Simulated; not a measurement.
Starting geometry of a relaxation: W(O)Cl4 (intended: bonds W1–O2, W1–Cl3, W1–Cl4, W1–Cl5, W1–Cl6), bond W1-Cl6 stretched by 1.4 A.

```xyz
6

W      0.0894    -0.2580    -0.1271
O      1.5042    -0.7019    -0.8980
Cl     0.3963    -0.7406     2.0655
Cl    -1.2783     0.5478    -1.7443
Cl    -1.2409    -2.0908    -0.1608
Cl     0.5293     3.2435     0.8649
```
Charge 0, spin multiplicity 3.

Question: Does this structure survive relaxation with PBE/def2-TZVP with def2 ECPs, unrestricted, and what comes out?

Answer: After 12 energy evaluations the energy has fallen by 176.3 kJ/mol and the intended bonds are there. Against the start: Newly counted as bonds: W1–Cl6 (3.67 → 2.35 Å). The end point (C4v): minimum.

Final geometry:
```xyz
6

W      0.1727    -0.0477    -0.0921
O      1.6222    -0.4511    -0.8658
Cl     0.4112    -0.5364     2.1949
Cl    -1.3085     0.7849    -1.7164
Cl    -1.2176    -1.9433    -0.1209
Cl     0.3200     2.1935     0.6006
```

At the end point <S²> = 2.01. Spin–orbit coupling is left out, which matters for heavy atoms. The multiplicity was held at 3 and other spin states were not computed. W(O)Cl4 is a d⁰ tungsten(VI) compound with a closed-shell singlet ground state, so this minimum and its bond lengths belong to an excited triplet state. Bonds are judged by distance (1.2 times the sum of covalent radii, 1.32 for bridging hydrogen, 1.5 where pieces are held stiffly; atoms across a flat four-ring of two O, N, S or halogen bridges, and doubly bridged s-block atoms, are not joined).
